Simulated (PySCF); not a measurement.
**Simulated absorption spectrum**

Compound: C7H11N.
Numbering: `[H]/[N:2]=[CH:3]/[C@@H:4]1[CH2:5][C@@H:6]2[CH2:7][CH2:8][C@H:9]12` (hydrogens: H1 on N2; H10 on C3; H11 on C4; H12, H13 on C5; H14 on C6; H15, H16 on C7; H17, H18 on C8; H19 on C9)

Theory: PySCF 2.14.0, density-fitted response routines, TDDFT PBE0/def2-SVPD, vertical, gas phase, core orbitals frozen in the response. Geometry: GFN2-xTB, one conformer, isolated molecule.

Broadening: Gaussians 0.5 eV wide at half height, area fixed by f = 4.319×10⁻⁹ ∫ε dν̃. The width is an assumption, not a result. The curve ends short of the highest state used, and states not computed would add to its high-energy end.

λ (nm), ε (L mol⁻¹ cm⁻¹) and a bar:
```
    187.1       2961 ##############################
    189.7       2159 ######################
    192.3       1369 ##############
    194.9        761 ########
    197.5        373 ####
    200.1        163 ##
    202.7         64 #
    205.3         23 
    207.9          8 
    210.5          3 
    213.1          2 
    215.7          4 
    218.3          9 
    220.9         18 
    223.5         31 
    226.1         47 
    228.7         66 #
    231.3         84 #
    233.9         99 #
    236.5        108 #
    239.1        108 #
    241.7        102 #
    244.3         89 #
    246.9         74 #
    249.5         58 #
    252.1         43 
    254.7         30 
    257.3         20 
    259.9         13 
    262.5          8 
    265.1          5 
    267.7          3 
    270.3          1 
    272.9          1 
    275.5          0 
    278.1          0
```

Problem. Locate the maxima and give the states behind the curve.

Solution. 238 nm (5.21 eV), ε about 110, made up of S1 (100%) (ε in L mol⁻¹ cm⁻¹; maxima over ε = 5, shares over 10%). At its high-energy end, 6.63 eV, the curve is still rising (ε about 3000, from S2, S3 and S4). The states used: S1 5.21 eV (f 0.0020); S2 6.61 eV (f 0.0071); S3 6.72 eV (f 0.039); S4 6.90 eV (f 0.027); S5 7.20 eV (f 0.0037); S6 7.23 eV (f 0.0042).

Problem. What would ε be at 5.21 eV, the highest of these maxima, with half the width (0.25 eV)?

Solution. About 218 L mol⁻¹ cm⁻¹ against 109, a factor of about 2.00; a lone state at its own centre would give exactly 2.

Problem. On this curve, what absorbance would a 10⁻³ mol/L sample give at 266 nm over a 1 cm path?

Solution. 266 nm is 4.661 eV, where ε is about 3.9 L mol⁻¹ cm⁻¹, so A = ε c l ≈ 0.0039 (Beer–Lambert, with the gas-phase spectrum and the assumed width).

Problem. Coming from long wavelengths, where does ε first pass 100 L mol⁻¹ cm⁻¹?

Solution. At about 242 nm (5.12 eV), 0.09 eV below S1.

Time and hardware: the TDDFT PBE0/def2-SVPD run behind this (19 atoms in its input) needed 48 s (wall time) on one thread of Arm Neoverse V1, with a peak memory of 1 GiB. The host was shared with other jobs, which can slow a run.
